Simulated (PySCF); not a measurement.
Calculation: PBE0-D3(BJ)/def2-TZVP (PySCF). All species are isolated molecules in the gas phase. One relaxed conformer stands for a flexible species; it need not be the lowest. Delta-SCF ions had no search for a lower state. Excitations are Tamm–Dancoff values on a coarser integration grid. The basis has no diffuse functions, so Rydberg states are missing or too high.

Reference species (SMILES): `C/C=[SiH]/C` (neutral, multiplicity 1).

| Quantity | Result |
|---|---|
| T1 excitation (TDA) | 2.62 eV |
| vertical ionisation energy (Delta-SCF) | 7.71 eV |
| HOMO–LUMO gap | 5.30 eV |
| LUMO | -0.50 eV |

Changed species: `CCC=[SiH2]` (C–C–C–Si torsion 119°).

Task: Give the shifts of the T1 excitation (TDA), vertical ionisation energy (Delta-SCF), HOMO–LUMO gap and LUMO.

Result: the T1 excitation (TDA) drops by 0.19 eV, to 2.43 eV; the vertical ionisation energy (Delta-SCF) increases by 0.40 eV, to 8.11 eV; the HOMO–LUMO gap drops by 0.17 eV, to 5.13 eV; the LUMO falls by 0.55 eV, to -1.05 eV.
